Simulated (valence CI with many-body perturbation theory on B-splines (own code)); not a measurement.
## Cf LXVII: key properties

Computed by valence CI with perturbative core correlation (CI+MBPT): four valence electrons over a frozen Dirac-Fock core [Ar] 3d10, radial functions for each j: 9 s, 9 p, 8 d, 6 f, 3 g, 1 h, with the one-electron correlation potential Σ1, the two-electron term Σ2, the three-electron term Σ3, Breit, model QED; selected CI, second order for the rest, scaled by the run's own slope (own B-spline code, finite nucleus).

The last digits are not significant, and no measured levels were compared; by estimate large intervals hold to a few tenths of a per cent, small ones and those within an open d or f shell to about a per cent.

Levels are named by their leading jj configuration (3d3/2^4 stands for four electrons in 3d with j = 3/2), which in mixed levels can hold well under half, so a name can repeat and another be missing.

Rates and lifetimes use the calculated energies. Strong lines usually hold to 10 to 20 %, long lifetimes can be off by a factor of two.

(1) What is the ground level?

(2) Where does the other parity begin?

(3) Name the longest-lived excited levels whose lifetime is computed, and their main decay.

(4) What are the static dipole polarisabilities of the lowest levels?

(5) What is the ionisation energy?

Results:

(1) (4s^2 4p1/2^2) J=0, composition 68 % 4s²4p² ³P + 32 % 4s²4p² ¹S.

(2) At (4s 4p1/2^2 4p3/2) J=2, 601.1 eV.

(3) (4s^2 4p1/2 4p3/2) J=2 at 441.3 eV lives 16.2 ns, mostly by E2 to (4s^2 4p1/2^2) J=0; (4s^2 4p1/2 4p3/2) J=1 at 435.2 eV lives 2.06 ns, mostly by M1 to (4s^2 4p1/2^2) J=0; (4s^2 4p3/2 4d5/2) J=4 at 1207.4 eV lives 1.13 ns, mostly by E1 to (4s 4p1/2^2 4d5/2) J=3.

(4) (4s^2 4p1/2^2) J=0 0.00514 bohr³, of which the core gives 0.000513.

(5) 5100.4 eV; NIST lists 5100 ± 40 eV (theoretical).

Run time: the calculation behind this needed 48 s (wall time) on one thread of Arm Neoverse V1. The host was shared with other jobs, which can slow a run.
